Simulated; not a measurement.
C2H9BN2 can be A, `BN(C)CN`, or B, `NBCCN`.

Computed with an electronic-structure code on PBE0-D4/def2-TZVP structures; ΔE is electronic, products minus reactants. CBS: MP2 limit from def2 TZ/QZ plus the TZ coupled-cluster correction, frozen cores. Functionals use def2-TZVPP. B3LYP here is the variant with VWN-RPA as its local correlation; programs differ in this. Each species was taken in one conformer, which may not be the lowest.

A:

Z-matrix (Å, degrees):
```
C
N 1 1.447
H 1 1.096 2 110.9
H 1 1.096 2 110.9 3 -119.4
H 1 1.088 2 109.9 3 120.3
C 2 1.470 1 111.2 3 59.7
B 2 1.384 1 122.7 3 -120.3
N 6 1.423 2 117.6 1 -180.0
H 6 1.097 2 107.5 1 -57.1
H 6 1.097 2 107.5 1 57.1
H 7 1.198 2 118.3 1 0.0
H 7 1.196 2 120.8 1 -180.0
H 8 1.012 6 111.4 2 -59.9
H 8 1.012 6 111.4 2 59.9
```

B:

```xyz
14

N    -1.726    1.214    0.968
B    -1.108    0.611   -0.123
C     0.450    0.678   -0.349
C     1.018   -0.681   -0.729
N     0.686   -1.649    0.308
H    -2.720    1.196    1.115
H    -1.218    1.686    1.697
H    -1.813    0.068   -0.931
H     0.979    1.066    0.533
H     0.659    1.389   -1.160
H     2.098   -0.605   -0.930
H     0.546   -1.017   -1.658
H     1.031   -2.571    0.073
H     1.119   -1.385    1.185
```

(1) Which isomer does CCSD(T)/CBS put lower? Give the gap. (An estimate is asked.)

(2) Give E(B) − E(A) in kcal/mol with HF/def2-TZVPP, PBE-D4, B3LYP-D4, PBE0-D4, ωB97M-V, CCSD(T)/def2-TZVPP, CCSD/def2-TZVPP. (An estimate is asked.)

Largest T1 diagnostic: 0.012.

## Answers

(1) The program gave: B, by 18.3 kcal/mol.

(2) Computed: HF/def2-TZVPP -19.0, PBE-D4 -17.0, B3LYP-D4 -17.2, PBE0-D4 -18.0, ωB97M-V -18.4, CCSD(T)/def2-TZVPP -17.5, CCSD/def2-TZVPP -18.1. None reverses the order clearly.

In def2-TZVPP, CCSD(T) changes the Hartree–Fock value by +1.6 kcal/mol (the triples alone add +0.6 kcal/mol) and MP2 changes it by +0.8 kcal/mol. From PBE to PBE0 (25 % exact exchange), in def2-TZVPP and without D4, E(B) − E(A) moves by −0.9 kcal/mol.

Wall-clock times of runs on species here (14 atoms): PBE-D4/def2-TZVPP single point (2 runs), 1.2 to 2 s each; PBE0-D4/def2-TZVPP single point (2 runs), 1.2 to 2 s each; B3LYP-D4/def2-TZVPP single point (2 runs), 1.9 to 3.5 s each; wB97M-V/def2-TZVPP single point (2 runs), 4 to 7 s each; PBE0-D4/def2-TZVP relaxation (2 runs), 10 to 23 s each; CCSD(T)/def2-TZVPP single point (2 runs), 77 s to 2 min each. They ran on 4 threads of AMD EPYC 9R45 or Intel Xeon Platinum 8581C. The hosts were shared with other jobs. The program was a development build.
